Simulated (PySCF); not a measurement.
H2BClF2O, singlet, at a GFN2-xTB geometry, with bond 6-5 at 1.8 times its length; CASSCF(4,3)/6-31G (PySCF).

PySCF was given this input:
```python
from pyscf import gto, scf, mcscf
import numpy

mol = gto.Mole()
mol.atom = '''
    B     0.23473785    0.04079648    0.24010257
    F     1.50646615   -0.35490125    0.07552885
    F    -0.06024322    0.36063891    1.50859213
    Cl   -0.51771766    0.96800932   -1.04863556
    O    -0.57505132   -1.59191385    0.16761570
    H    -1.19185518   -1.87939414    1.77109942
    H     0.12963532   -2.22484375   -0.03016275
'''
mol.basis = '6-31g'
mol.verbose = 4
mol.build()

mf = scf.RHF(mol)
mf.kernel()
mc = mcscf.CASSCF(mf, 3, 4)
mc.fix_spin_(ss=0.0)
mc.kernel()
occ = numpy.linalg.eigvalsh(mc.fcisolver.make_rdm1(mc.ci, mc.ncas, mc.nelecas))[::-1]
ss = mc.fcisolver.spin_square(mc.ci, mc.ncas, mc.nelecas)[0]
print('natural occupations', occ.round(4), ' <S^2>', round(ss, 4))
```

Output, abridged:

```
PySCF version 2.14.0

[INPUT] verbose = 4
[INPUT] num. atoms = 7
[INPUT] num. electrons = 50
[INPUT] charge = 0
[INPUT] spin (= nelec alpha-beta = 2S) = 0
[INPUT] symmetry False subgroup None
[INPUT] Mole.unit = angstrom
[INPUT] Symbol           X                Y                Z      unit          X                Y                Z       unit  Magmom
[...]
nuclear repulsion = 230.221073660682
number of shells = 31
number of NR pGTOs = 142
number of NR cGTOs = 53
basis = 6-31g
ecp = {}

******** <class 'pyscf.scf.hf.RHF'> ********
method = RHF
initial guess = minao
damping factor = 0
level_shift factor = 0
DIIS = <class 'pyscf.scf.diis.CDIIS'>
diis_start_cycle = 1
diis_space = 8
diis_damp = 0
SCF conv_tol = 1e-09
SCF conv_tol_grad = None
SCF max_cycles = 50
direct_scf = True
direct_scf_tol = 1e-13
Set gradient conv threshold to 3.16228e-05
Initial guess from minao.
init E= -759.255452033558
[...]
cycle= 1 E= -758.820935953999  delta_E= 0.435  |g|= 0.717  |ddm|= 2.24
[...]
cycle= 2 E= -758.916413660626  delta_E= -0.0955  |g|= 0.458  |ddm|= 0.895
[...]
cycle= 3 E= -758.951934680581  delta_E= -0.0355  |g|= 0.0637  |ddm|= 0.296
[...]
cycle= 4 E= -758.953882931999  delta_E= -0.00195  |g|= 0.0449  |ddm|= 0.0927
[...]
cycle= 5 E= -758.954448503778  delta_E= -0.000566  |g|= 0.0113  |ddm|= 0.0432
[...]
cycle= 6 E= -758.954533503933  delta_E= -8.5e-05  |g|= 0.00339  |ddm|= 0.0232
[...]
cycle= 7 E= -758.954540926433  delta_E= -7.42e-06  |g|= 0.000574  |ddm|= 0.0073
[...]
cycle= 8 E= -758.954541162617  delta_E= -2.36e-07  |g|= 0.000194  |ddm|= 0.00113
[...]
cycle= 9 E= -758.95454120453  delta_E= -4.19e-08  |g|= 9.16e-05  |ddm|= 0.000447
[...]
cycle= 10 E= -758.954541216041  delta_E= -1.15e-08  |g|= 5.01e-05  |ddm|= 0.000227
[...]
cycle= 11 E= -758.954541219628  delta_E= -3.59e-09  |g|= 2.33e-05  |ddm|= 0.000138
[...]
cycle= 12 E= -758.954541220624  delta_E= -9.96e-10  |g|= 8.02e-06  |ddm|= 9.12e-05
[...]
Extra cycle  E= -758.954541220696  delta_E= -7.14e-11  |g|= 5.18e-06  |ddm|= 1.38e-05
converged SCF energy = -758.954541220696

******** <class 'pyscf.mcscf.mc1step.CASSCF'> ********
CAS (2e+2e, 3o), ncore = 23, nvir = 27
max_cycle_macro = 50
max_cycle_micro = 4
conv_tol = 1e-07
conv_tol_grad = None
orbital rotation max_stepsize = 0.02
orbital rotation threshold for CI restart = 0.01
augmented hessian ah_max_cycle = 30
augmented hessian ah_conv_tol = 1e-12
augmented hessian ah_linear dependence = 1e-14
augmented hessian ah_level shift = 1e-08
augmented hessian ah_start_tol = 2.5
augmented hessian ah_start_cycle = 3
augmented hessian ah_grad_trust_region = 3
kf_trust_region = 3
kf_interval = 4
ci_response_space = 4
ci_grad_trust_region = 3
with_dep4 0
natorb = False
canonicalization = True
sorting_mo_energy = False
ao2mo_level = 2
internal_rotation = False
******** <class 'pyscf.fci.addons.SpinPenaltyFCISolver'> ********
max. cycles = 50
conv_tol = 1e-08
davidson only = True
linear dependence = 1e-12
level shift = 0.001
max iter space = 12
nroots = 1
pspace_size = 400
spin = None
CASCI E = -758.954621138133  S^2 = 0.0000000
Set conv_tol_grad to 0.000316228
macro iter   1 ( 12 JK    3 micro), CASSCF E = -758.955037426341  dE = -4.16288208e-04  S^2 = 0.0000000
               |grad[o]|=0.000791  |grad[c]|=0.00652  |ddm|=0.0116  |maxRot[o]|=0.093
macro iter   2 ( 21 JK    4 micro), CASSCF E = -758.968535815852  dE = -1.34983895e-02  S^2 = 0.0000000
               |grad[o]|=0.00332  |grad[c]|=0.0266  |ddm|=0.0979  |maxRot[o]|=0.307
macro iter   3 ( 21 JK    4 micro), CASSCF E = -758.991720487337  dE = -2.31846715e-02  S^2 = 0.0000000
               |grad[o]|=0.0447  |grad[c]|=0.0198  |ddm|=0.159  |maxRot[o]|=0.248
macro iter   4 ( 21 JK    4 micro), CASSCF E = -759.011327492180  dE = -1.96070048e-02  S^2 = 0.0000000
               |grad[o]|=0.0618  |grad[c]|=0.0205  |ddm|=0.0825  |maxRot[o]|=0.149
macro iter   5 ( 21 JK    4 micro), CASSCF E = -759.017124661065  dE = -5.79716889e-03  S^2 = 0.0000000
               |grad[o]|=0.0421  |grad[c]|=0.0338  |ddm|=0.025  |maxRot[o]|=0.238
macro iter   6 ( 20 JK    4 micro), CASSCF E = -759.018742762312  dE = -1.61810125e-03  S^2 = 0.0000000
               |grad[o]|=0.0247  |grad[c]|=0.0132  |ddm|=0.0127  |maxRot[o]|=0.234
macro iter   7 ( 15 JK    4 micro), CASSCF E = -759.018849577457  dE = -1.06815146e-04  S^2 = 0.0000000
               |grad[o]|=0.0105  |grad[c]|=0.00193  |ddm|=0.00714  |maxRot[o]|=0.128
macro iter   8 ( 11 JK    3 micro), CASSCF E = -759.018856791808  dE = -7.21435038e-06  S^2 = 0.0000000
               |grad[o]|=0.00361  |grad[c]|=0.00166  |ddm|=0.002  |maxRot[o]|= 0.13
macro iter   9 ( 11 JK    3 micro), CASSCF E = -759.018858716460  dE = -1.92465200e-06  S^2 = 0.0000000
               |grad[o]|=0.00203  |grad[c]|=0.0125  |ddm|=0.00132  |maxRot[o]|=0.0961
macro iter  10 (  7 JK    2 micro), CASSCF E = -759.018859074559  dE = -3.58099214e-07  S^2 = 0.0000000
               |grad[o]|=0.00272  |grad[c]|=0.0114  |ddm|=0.000368  |maxRot[o]|=0.0673
macro iter  11 (  7 JK    2 micro), CASSCF E = -759.018859284579  dE = -2.10020403e-07  S^2 = 0.0000000
               |grad[o]|=0.00132  |grad[c]|=0.00158  |ddm|=1.69e-05  |maxRot[o]|=0.0699
macro iter  12 (  7 JK    2 micro), CASSCF E = -759.018859834182  dE = -5.49602305e-07  S^2 = 0.0000000
               |grad[o]|=0.0013  |grad[c]|=0.000558  |ddm|=3.17e-05  |maxRot[o]|=0.0699
macro iter  13 (  7 JK    2 micro), CASSCF E = -759.018861007511  dE = -1.17332900e-06  S^2 = 0.0000000
               |grad[o]|=0.00125  |grad[c]|=0.00151  |ddm|=2.65e-05  |maxRot[o]|=0.0699
macro iter  14 (  7 JK    2 micro), CASSCF E = -759.018863171711  dE = -2.16420062e-06  S^2 = 0.0000000
               |grad[o]|=0.00119  |grad[c]|=0.00375  |ddm|=3.76e-05  |maxRot[o]|=0.0699
macro iter  15 (  7 JK    2 micro), CASSCF E = -759.018866716514  dE = -3.54480267e-06  S^2 = 0.0000000
               |grad[o]|=0.00113  |grad[c]|=0.00552  |ddm|=4.82e-05  |maxRot[o]|=0.0699
macro iter  16 (  7 JK    2 micro), CASSCF E = -759.018872073677  dE = -5.35716310e-06  S^2 = 0.0000000
               |grad[o]|=0.0011  |grad[c]|=0.00711  |ddm|=6.57e-05  |maxRot[o]|=0.0699
macro iter  17 (  7 JK    2 micro), CASSCF E = -759.018879678566  dE = -7.60488854e-06  S^2 = 0.0000000
               |grad[o]|=0.00108  |grad[c]|=0.00816  |ddm|=8.71e-05  |maxRot[o]|=0.0699
macro iter  18 (  7 JK    2 micro), CASSCF E = -759.018890026023  dE = -1.03474573e-05  S^2 = 0.0000000
               |grad[o]|=0.00108  |grad[c]|=0.00871  |ddm|=0.000114  |maxRot[o]|=0.0699
macro iter  19 (  7 JK    2 micro), CASSCF E = -759.018903672578  dE = -1.36465550e-05  S^2 = 0.0000000
               |grad[o]|=0.00109  |grad[c]|=0.00875  |ddm|=0.000147  |maxRot[o]|=0.0699
macro iter  20 (  7 JK    2 micro), CASSCF E = -759.018921266946  dE = -1.75943683e-05  S^2 = 0.0000000
               |grad[o]|=0.00111  |grad[c]|=0.00833  |ddm|=0.000189  |maxRot[o]|=0.0699
macro iter  21 (  7 JK    2 micro), CASSCF E = -759.018943583940  dE = -2.23169941e-05  S^2 = 0.0000000
               |grad[o]|=0.00115  |grad[c]|=0.00752  |ddm|=0.000242  |maxRot[o]|=0.0699
macro iter  22 (  7 JK    2 micro), CASSCF E = -759.018971566700  dE = -2.79827599e-05  S^2 = 0.0000000
               |grad[o]|=0.00122  |grad[c]|=0.00638  |ddm|=0.000307  |maxRot[o]|=0.0699
macro iter  23 (  7 JK    2 micro), CASSCF E = -759.019006353129  dE = -3.47864293e-05  S^2 = 0.0000000
               |grad[o]|=0.00131  |grad[c]|=0.005  |ddm|=0.000388  |maxRot[o]|=0.0699
macro iter  24 (  7 JK    2 micro), CASSCF E = -759.019049232255  dE = -4.28791252e-05  S^2 = 0.0000000
               |grad[o]|=0.00142  |grad[c]|=0.00347  |ddm|=0.000487  |maxRot[o]|=0.0699
macro iter  25 (  7 JK    2 micro), CASSCF E = -759.019101396960  dE = -5.21647048e-05  S^2 = 0.0000000
               |grad[o]|=0.00156  |grad[c]|=0.00188  |ddm|=0.000603  |maxRot[o]|=0.0699
macro iter  26 (  7 JK    2 micro), CASSCF E = -759.019163203762  dE = -6.18068027e-05  S^2 = 0.0000000
               |grad[o]|=0.0017  |grad[c]|=0.000862  |ddm|=0.000728  |maxRot[o]|=0.0699
macro iter  27 (  7 JK    2 micro), CASSCF E = -759.019232101896  dE = -6.88981340e-05  S^2 = 0.0000000
               |grad[o]|=0.0018  |grad[c]|=0.0021  |ddm|=0.000836  |maxRot[o]|=0.0699
macro iter  28 (  7 JK    2 micro), CASSCF E = -759.019297323658  dE = -6.52217618e-05  S^2 = 0.0000000
               |grad[o]|=0.00172  |grad[c]|=0.00434  |ddm|=0.000849  |maxRot[o]|=0.0699
macro iter  29 ( 19 JK    4 micro), CASSCF E = -759.019224502077  dE =  7.28215812e-05  S^2 = 0.0000000
               |grad[o]|=0.00123  |grad[c]|=0.00721  |ddm|=0.000295  |maxRot[o]|=0.134
macro iter  30 ( 21 JK    4 micro), CASSCF E = -759.019226410486  dE = -1.90840876e-06  S^2 = 0.0000000
               |grad[o]|=0.00346  |grad[c]|=0.00222  |ddm|=0.000349  |maxRot[o]|=0.0143
macro iter  31 (  7 JK    2 micro), CASSCF E = -759.019279191329  dE = -5.27808429e-05  S^2 = 0.0000000
               |grad[o]|=0.00199  |grad[c]|=0.00224  |ddm|=0.000542  |maxRot[o]|=0.0383
macro iter  32 (  7 JK    2 micro), CASSCF E = -759.019319851338  dE = -4.06600093e-05  S^2 = 0.0000000
               |grad[o]|=0.00142  |grad[c]|=0.00457  |ddm|=0.000452  |maxRot[o]|=0.0518
macro iter  33 ( 10 JK    3 micro), CASSCF E = -759.019301994350  dE =  1.78569881e-05  S^2 = 0.0000000
               |grad[o]|=0.000401  |grad[c]|=0.00406  |ddm|=0.00022  |maxRot[o]|=0.0467
macro iter  34 ( 21 JK    4 micro), CASSCF E = -759.019308096672  dE = -6.10232200e-06  S^2 = 0.0000000
               |grad[o]|=0.000592  |grad[c]|=0.000702  |ddm|=8.32e-05  |maxRot[o]|=0.00906
macro iter  35 (  7 JK    2 micro), CASSCF E = -759.019320950062  dE = -1.28533898e-05  S^2 = 0.0000000
               |grad[o]|=0.000441  |grad[c]|=0.00241  |ddm|=0.000111  |maxRot[o]|=0.0355
macro iter  36 ( 15 JK    4 micro), CASSCF E = -759.019307634790  dE =  1.33152714e-05  S^2 = 0.0000000
               |grad[o]|=0.00036  |grad[c]|=0.0106  |ddm|=0.00025  |maxRot[o]|=0.0823
macro iter  37 ( 21 JK    4 micro), CASSCF E = -759.019308090889  dE = -4.56098860e-07  S^2 = 0.0000000
               |grad[o]|=0.000563  |grad[c]|=0.000458  |ddm|=4.6e-05  |maxRot[o]|=0.0118
macro iter  38 (  7 JK    2 micro), CASSCF E = -759.019315757165  dE = -7.66627568e-06  S^2 = 0.0000000
               |grad[o]|=0.000387  |grad[c]|=0.00125  |ddm|=8.47e-05  |maxRot[o]|=0.0324
macro iter  39 (  7 JK    2 micro), CASSCF E = -759.019322108748  dE = -6.35158335e-06  S^2 = 0.0000000
               |grad[o]|=0.00026  |grad[c]|=0.00276  |ddm|=9.67e-05  |maxRot[o]|=0.0476
macro iter  40 (  4 JK    1 micro), CASSCF E = -759.019323092565  dE = -9.83817245e-07  S^2 = 0.0000000
               |grad[o]|=0.000116  |grad[c]|=0.000936  |ddm|=6.4e-05  |maxRot[o]|=0.0259
macro iter  41 (  4 JK    1 micro), CASSCF E = -759.019323098646  dE = -6.08054052e-09  S^2 = 0.0000000
               |grad[o]|=3.14e-05  |grad[c]|=4.89e-05  |ddm|=2.75e-05  |maxRot[o]|=0.00146
1-step CASSCF converged in  41 macro (436 JK 106 micro) steps
CASSCF canonicalization
Density matrix diagonal elements [1.99954434 1.77197538 0.22848027]
CASSCF energy = -759.019323098646
CASCI E = -759.019323098646  E(CI) = -7.10780133917478  S^2 = 0.0000000
natural occupations [1.9996 1.7837 0.2168]  <S^2> 0.0
```
